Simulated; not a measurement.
Values are calculated unless marked as measured or tabulated.
All-electron atom: Ac51+ in [Kr] 4d2 (the NIST ground configuration). Code: a radial shooting solver on a logarithmic mesh with Libxc functionals. Model: scalar-relativistic Kohn-Sham, PBE, spin-unpolarised, spherical densities, point nucleus.

Normalised radial functions P(r) = r R(r), r in bohr:

r               3s       4s       4p
0.0009127   0.4910   0.2802   0.0095
0.001021    0.5283   0.3015   0.0114
0.001151    0.5704   0.3255   0.0138
0.001298    0.6147   0.3507   0.0167
0.001463    0.6609   0.3770   0.0203
0.00165     0.7089   0.4043   0.0246
0.00186     0.7581   0.4323   0.0298
0.002097    0.8081   0.4607   0.0361
0.002365    0.8581   0.4890   0.0437
0.002666    0.9072   0.5168   0.0528
0.002982    0.9512   0.5416   0.0630
0.003362    0.9950   0.5663   0.0761
0.003791    1.0336   0.5879   0.0917
0.004274    1.0651   0.6053   0.1103
0.004819    1.0868   0.6171   0.1325
0.005434    1.0962   0.6216   0.1587
0.006127    1.0900   0.6171   0.1895
0.006908    1.0648   0.6015   0.2255
0.007788    1.0169   0.5728   0.2672
0.008711    0.9485   0.5323   0.3117
0.009822    0.8465   0.4723   0.3657
0.01107     0.7117   0.3934   0.4262
0.01249     0.5420   0.2944   0.4928
0.01408     0.3367   0.1751   0.5648
0.01587     0.0972   0.0364   0.6404
0.0179     -0.1725  -0.1189   0.7170
0.02018    -0.4644  -0.2861   0.7907
0.02275    -0.7668  -0.4575   0.8565
0.02545    -1.0436  -0.6124   0.9048
0.02869    -1.3145  -0.7602   0.9349
0.03235    -1.5339  -0.8741   0.9334
0.03648    -1.6737  -0.9368   0.8905
0.04113    -1.7053  -0.9309   0.7968
0.04637    -1.6036  -0.8420   0.6448
0.05228    -1.3512  -0.6611   0.4313
0.05895    -0.9439  -0.3890   0.1593
0.06646    -0.3949  -0.0397  -0.1592
0.07434     0.2156   0.3298  -0.4784
0.08382     0.9239   0.7294  -0.8119
0.0945      1.6192   1.0751  -1.0941
0.1066      2.2237   1.3020  -1.2758
0.1201      2.6639   1.3498  -1.3096
0.1355      2.8865   1.1776  -1.1605
0.1527      2.8704   0.7784  -0.8171
0.1722      2.6337   0.1890  -0.3009
0.1942      2.2310  -0.5091   0.3294
0.2172      1.7741  -1.1587   0.9417
0.2448      1.2764  -1.7367   1.5238
0.2761      0.8367  -2.0936   1.9334
0.3113      0.4955  -2.1764   2.1040
0.3509      0.2623  -1.9978   2.0227
0.3957      0.1226  -1.6315   1.7348
0.4461      0.0499  -1.1852   1.3290
0.503       0.0174  -0.7623   0.9061
0.5672      0.0051  -0.4305   0.5457
0.6344      0.0014  -0.2222   0.3009
0.7153      0.0003  -0.0941   0.1376
0.8064      0.0000  -0.0335   0.0534
0.9093      0.0000  -0.0098   0.0172
1.025       0.0000  -0.0023   0.0045

3s: eigenvalue -7502.0 eV, 2 radial nodes at r = 0.0166, 0.0716 bohr, <r> = 0.153 bohr, 90 % of the charge inside 0.225 bohr. 4s: eigenvalue -3489.6 eV, 3 radial nodes at r = 0.0163, 0.0673, 0.178 bohr, <r> = 0.309 bohr, 90 % of the charge inside 0.436 bohr. 4p: eigenvalue -3160.1 eV, 2 radial nodes at r = 0.0627, 0.183 bohr, <r> = 0.322 bohr, 90 % of the charge inside 0.459 bohr.

The run behind this took 0.12 s (wall time) on one thread (processor not recorded).
